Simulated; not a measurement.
Total energies of MoMe6 (C6H18Mo) from the program at PBE0-D4/def2-SVP, gas phase (1 Eh = 27.2114 eV = 2625.5 kJ/mol). The reference geometry is relaxed at r2SCAN-D4/def2-SVP.

```
                state                        geometry  energy (Eh)
     charge 0 singlet                       reference   -307.07283
    charge -1 doublet                       reference   -307.10335
    charge -1 doublet  relaxed at r2SCAN-D4/def2-SVPD   -307.13026
free Mo atom (septet)                               –    -68.08226
free C atom (triplet)                               –    -37.76066
free H atom (doublet)                               –     -0.50029
```

In the def2 sets Mo takes a core potential; there is no spin–orbit coupling.

(1) Work out the vertical electron affinity, to the doublet.

(2) How much does the charge -1 doublet relax, and what is the adiabatic electron affinity?

(3) What is the binding energy per atom against free atoms?

(1) E(charge 0 singlet) − E(charge -1 doublet) = -307.07283 − (-307.10335) = 0.03052 Eh = 0.83 eV. The basis lacks diffuse functions, which makes affinities too small.

(2) Relaxation: -307.10335 − (-307.13026) = 0.02691 Eh = 0.73 eV. Adiabatic electron affinity: 0.05743 Eh = 1.56 eV, without zero-point energy. 

(3) Atoms: 1 × (-68.08226) + 6 × (-37.76066) + 18 × (-0.50029) = -303.65144 Eh. Binding: -303.65144 − (-307.07283) = 3.42139 Eh = 93.10 eV, or 3.72 eV for each of 25 atoms (no zero-point energy, no counterpoise term).

At PBE0-D4/def2-SVP the highest occupied level of the charge -1 doublet lies above zero (up to 0.61 eV). By energy differences its removal costs 0.83 eV (vertical, to the charge 0 singlet, at PBE0-D4/def2-SVP); self-interaction error and the lack of diffuse functions both raise the level.

Time and hardware: 3 timed runs behind this (PBE0-D4/def2-SVP single point; inputs of 25 atoms) took 4.3 to 12 s of wall time each, on 4 threads of Arm Neoverse V2. Launch command: `dft run in.yaml --threads 4 --pin off --events-out ev --progress --plain --max-ram 4787MiB`. The hosts were shared, and the program was a development build.
